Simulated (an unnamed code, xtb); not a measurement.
Molecule: VF3 (charge 0, triplet). The spin state was set by rule; other spins were not relaxed. SMILES: [F][V]([F])[F]

Atoms: V1, F2, F3, F4. Bonds: V1-F2, V1-F3, V1-F4. The GFN1-xTB, GFN2-xTB and B3LYP structures are distorted from threefold symmetry, with two equal bonds and one different. At GFN1-xTB and B3LYP the odd bond is V1-F2; at GFN2-xTB it is V1-F4 (not listed, longer than the other two), so that column's rows do not refer to equivalent bonds and angles.

Optimised bond lengths (Å) and angles (degrees) at several levels: GFN-FF with xtb; GFN1-xTB with xtb; GFN2-xTB with xtb; B3LYP-D3(BJ)/def2-TZVP with the unnamed code.

```tsv
coordinate	GFN-FF	GFN1-xTB	GFN2-xTB	B3LYP-D3(BJ)/def2-TZVP
V1-F2	1.716	1.579	1.591	(withheld)
V1-F3	1.717	1.714	1.591	(withheld)
F2-V1-F3	120.0	132.7	142.8	(withheld)
F3-V1-F4	120.0	94.6	108.6	(withheld)
```

Question: Fill in the missing entries.

Answer: 
- V1-F2, B3LYP-D3(BJ)/def2-TZVP: 1.743
- V1-F3, B3LYP-D3(BJ)/def2-TZVP: 1.758
- F2-V1-F3, B3LYP-D3(BJ)/def2-TZVP: 124.4
- F3-V1-F4, B3LYP-D3(BJ)/def2-TZVP: 111.1
